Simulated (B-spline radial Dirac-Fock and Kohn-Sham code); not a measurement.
# X-ray scattering factor of Bh⁷⁹⁺

System: the Bh⁷⁹⁺ ion in the configuration [Ar] 3d10 (predicted ground configuration).

Method: configuration-average Dirac-Fock orbitals. Computed with an atomic code on a B-spline grid. f₀ is the Fourier transform of the spherical electron density, S the Waller-Hartree incoherent function, and s = sin θ/λ.

```
s (Å⁻¹)      f₀       S
      0  28.000   0.000
   0.05  27.995   0.005
   0.06  27.992   0.007
   0.08  27.986   0.012
    0.1  27.979   0.018
   0.12  27.969   0.026
   0.15  27.952   0.041
    0.2  27.915   0.073
   0.25  27.867   0.115
   0.31  27.796   0.176
   0.39  27.677   0.277
   0.49  27.493   0.434
   0.62  27.194   0.689
   0.78  26.739   1.073
   0.99  26.007   1.685
   1.25  24.914   2.584
   1.57  23.343   3.846
   1.98  21.094   5.601
   2.49  18.165   7.812
   3.15  14.583  10.469
   3.97  10.974  13.274
      5   7.998  16.084
    6.3   6.080  18.778
```

f₀ starts at the number of electrons, 28, and has fallen to half at s ≈ 3.28 Å⁻¹. The sum of ⟨r²⟩ over the electrons is 0.2901 bohr².
